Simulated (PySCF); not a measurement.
A PySCF script (with the pyscf-properties extension) for the NMR shieldings of SMILES [C@H](C)(CC#N)[SiH2]P[SiH3], C₄H₁₂NPSi₂, on a GFN2-xTB geometry:

```python
import basis_set_exchange as bse
import numpy as np
from pyscf import gto, dft
from pyscf.prop import nmr

atoms = """
C    -2.075247   -1.143873    1.028436
C    -1.204504   -0.494575   -0.040985
C    -1.656727    0.949293   -0.307936
C    -2.990917    0.984390   -0.845824
N    -4.051721    0.984287   -1.273189
Si    0.648919   -0.545954    0.436509
P     1.747739    0.646725   -1.102000
Si    3.869541    0.252369   -0.538304
H    -3.123323   -1.136097    0.731448
H    -1.772983   -2.175664    1.188276
H    -1.984850   -0.614496    1.975256
H    -1.334292   -1.056585   -0.973255
H    -0.984665    1.423926   -1.032806
H    -1.639108    1.531889    0.618458
H     0.818558   -0.016128    1.797553
H     1.123233   -1.931400    0.410924
H     1.654955    1.849374   -0.431372
H     4.090646    0.316841    0.908322
H     4.672458    1.271535   -1.211617
H     4.187142   -1.085180   -1.030652
"""
names = dict.fromkeys(["C", "N", "Si", "P", "H"], "pcSseg-1")
basis = {el: gto.basis.parse(bse.get_basis(n, elements=[el], fmt="nwchem")) for el, n in names.items()}
mol = gto.M(atom=atoms, basis=basis, charge=0, verbose=0)
mf = dft.RKS(mol, xc="PBE0")
mf.grids.level = 2
mf.grids.alignment = dft.numint.BLKSIZE   # the property module wants whole blocks of grid points
mf.conv_tol = 1e-9
mf.kernel()

calc = nmr.RKS(mf)   # GIAO
C = mf.mo_coeff
Co = C[:, mf.mo_occ > 0]
resp = mf.gen_response(singlet=True, hermi=2)
def vind(x):   # induced exchange potential for any number of trial vectors
    d = np.einsum("pi,xij,qj->xpq", C, 2 * x.reshape(-1, C.shape[1], Co.shape[1]), Co, optimize=True)
    return np.einsum("xpq,pi,qj->xij", resp(d - d.transpose(0, 2, 1)), C, Co, optimize=True).ravel()
mo1, _ = nmr.rhf.solve_mo1(calc, with_cphf=vind)
sigma = calc.kernel(mo1)
for i, s in enumerate(sigma):   # ppm
    print("%2d %-2s %9.2f" % (i, mol.atom_pure_symbol(i), np.trace(s) / 3))
```

Q: What are the results?

A: 
```
 0 C     168.81
 1 C     164.41
 2 C     165.76
 3 C      62.88
 4 N     -32.37
 5 Si    384.03
 6 P     654.08
 7 Si    433.75
 8 H      29.63
 9 H      30.42
10 H      31.03
11 H      30.46
12 H      29.04
13 H      30.05
14 H      27.49
15 H      27.52
16 H      31.49
17 H      27.52
18 H      27.50
19 H      27.70
```

These numbers come from an equivalent density-fitted implementation of the same equations, which agrees with the script to about 0.01 ppm for H and up to a few tenths of a ppm for heavy atoms, so last digits may differ.

Size and cost of the density-fitted run: 217 basis functions, 97 s wall time on 1 thread of an Arm Neoverse N1, shared host; peak memory 0.98 GiB.
